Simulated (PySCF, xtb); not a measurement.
Al2(mu-NH2)2(H)4 (Al2H8N2), SMILES [AlH2][NH2].[AlH2][NH2] (of the two monomers; the molecule is their bridged dimer), neutral, multiplicity 1.

Harmonic wavenumbers (cm⁻¹) from GFN2-xTB (xtb 6.7.1) at its own minimum, in rising order: 40, 76, 176, 262, 300, 312, 333, 416, 444, 455, 510, 518, 521, 558, 586, 690, 695, 756, 768, 787, 1437, 1443, 1752, 1757, 1781, 1793, 3238, 3253, 3312, 3323.

Problem. What does B3LYP-D3(BJ)/def2-SVP (PySCF) give at its own minimum? (The exact figures need the calculation; the answer reports its results.)

Solution. 98, 341, 370, 401, 441, 454, 456, 523, 527, 594, 630, 647, 739, 744, 765, 776, 809, 849, 856, 859, 1551, 1561, 1906, 1908, 1912, 1916, 3496, 3497, 3564, 3565. Paired by order, the mean absolute difference is 149 cm⁻¹ and the zero-point energies are 46.2 and 52.5 kcal/mol.
